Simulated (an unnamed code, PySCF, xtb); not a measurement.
Reaction 4 R1 → 4 P1 + P2, each structure at its B3LYP-D3(BJ)/def2-TZVP stationary point, reached from a drawn start (curvature not checked).
R1: C2H6 (SMILES CC), charge 0, multiplicity 1.
P1, CH4 (SMILES C) (charge 0, multiplicity 1):
| atom | x (Å) | y (Å) | z (Å) |
|---|---|---|---|
| C | 0.0000 | 0.0000 | 0.0000 |
| H | 0.6289 | 0.6289 | 0.6289 |
| H | -0.6289 | -0.6289 | 0.6289 |
| H | 0.6289 | -0.6289 | -0.6289 |
| H | -0.6289 | 0.6289 | -0.6289 |
P2: C4H8 (SMILES C1CCC1), charge 0, multiplicity 1.

| level | reaction energy (kcal/mol) | minus MP2/CBS(cc-pVTZ, cc-pVQZ) + ΔCCSD(T)/cc-pVTZ |
|---|---|---|
| GFN2-xTB | 13.66 | -6.27 |
| HF/cc-pVTZ | 22.37 | 2.44 |
| BLYP/def2-TZVPP | 19.21 | -0.73 |
| BLYP-D4/def2-TZVPP | 19.39 | -0.55 |
| r2SCAN-D3(BJ)/def2-TZVPP | 20.63 | 0.69 |
| BHLYP/def2-TZVPP | 22.60 | 2.66 |
| M06-2X/def2-TZVPP | 21.04 | 1.10 |
| wB97M-V/def2-TZVPP | 19.65 | -0.29 |
| B2PLYP/def2-TZVPP | 20.47 | 0.54 |
| MP2/cc-pVDZ | 20.58 | 0.65 |
| MP2/cc-pVTZ | 19.35 | -0.59 |
| MP2/cc-pVQZ | 19.27 | -0.67 |
| SCS-MP2/cc-pVTZ | 19.67 | -0.27 |
| MP2/CBS(cc-pVTZ, cc-pVQZ) + ΔCCSD(T)/cc-pVTZ | 19.93 | 0.00 |

 The comparison column counts from a level with limits of its own.

P less R. No zero-point or thermal terms.

Cores are frozen in the correlated methods. CBS(a, b) extrapolates the correlation energy as X⁻³ and adds the Hartree–Fock energy of set b.

The values were computed with the unnamed code with Gaussian orbitals; PySCF for M06-2X and the D3/D4 terms; xtb for the GFN methods. Each number belongs to the level named beside it.
